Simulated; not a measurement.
Reactions of `N[SiH]([SiH3])[SiH3]`.

Program: an electronic-structure code. Geometries: PBE0-D4/def2-TZVP. ΔE: electronic, gas phase. CBS: MP2 limit from def2 TZ/QZ plus the TZ coupled-cluster correction, frozen cores. This one scheme is used for every species, atoms too. For atomizations the MP2-based limit and the directly extrapolated one differ by several kJ/mol either way, and by 10 to 25 for some Ge, Se and Sn compounds, so smaller differences from it don't rank the levels. Open shells (•) are unrestricted, without spin–orbit coupling. Spin–orbit coupling would lower the free atoms: a little for Si. Elements past krypton have def2 core potentials. For Sn outer-core shells are correlated without core-valence functions, so the limit isn't a true one: a few kJ/mol of doubt a bond, and 10 to 20 or more in all where bonds break to atoms. Each species was taken in one conformer, which may not be the lowest.

Q: Order these by ΔE at CCSD(T)/CBS, lowest first. (An estimate is asked.)
A. `N[SiH]([SiH3])[SiH3]` + fluoromethane → `FC[SiH]([SiH3])[SiH3]` + NH₃
B. `N[SiH]([SiH3])[SiH3]` + `C=O` → `O=C[SiH]([SiH3])[SiH3]` + NH₃
C. `N[SiH]([SiH3])[SiH3]` → `N[SiH2][SiH2][SiH3]`
D. `N[SiH]([SiH3])[SiH3]` + `CC=S` → trisilane + `CC(N)=S`
E. `N[SiH]([SiH3])[SiH3]` + silanol → `N[SiH]([SiH3])O[SiH3]` + SiH₄
F. `N[SiH]([SiH3])[SiH3]` + H–F → `F[SiH]([SiH3])[SiH3]` + NH₃
G. `N[SiH]([SiH3])[SiH3]` + `[SH][Sn]([Cl])([Cl])[Cl]` → `N[SiH]([SiH3])S` + `[SiH3][Sn]([Cl])([Cl])[Cl]`
H. `N[SiH]([SiH3])[SiH3]` → 9 H• + N• + 3 Si•

A: E (-124.1 kJ/mol), F (-76.7 kJ/mol), G (-50.3 kJ/mol), C (-5.6 kJ/mol), D (+14.4 kJ/mol), B (+45.7 kJ/mol), A (+54.6 kJ/mol), H (+3936.7 kJ/mol).

Largest T1 diagnostic: 0.016, for `CC(N)=S`.

Wall-clock times of runs on species here (2 to 14 atoms): PBE0-D4/def2-TZVP relaxation (18 runs), 0.76 s to 1.9 min each on 2 to 4 threads, plus one NVIDIA H100 GPU for 2 of the runs; PBE0-D4/def2-TZVP vibrational analysis (14 runs), 1.2 s to 2.2 min each on 2 to 4 threads. They ran on various AMD EPYC, Arm Neoverse and Intel Xeon processors (where recorded). Some hosts and some GPUs were shared, and the program was a development build.
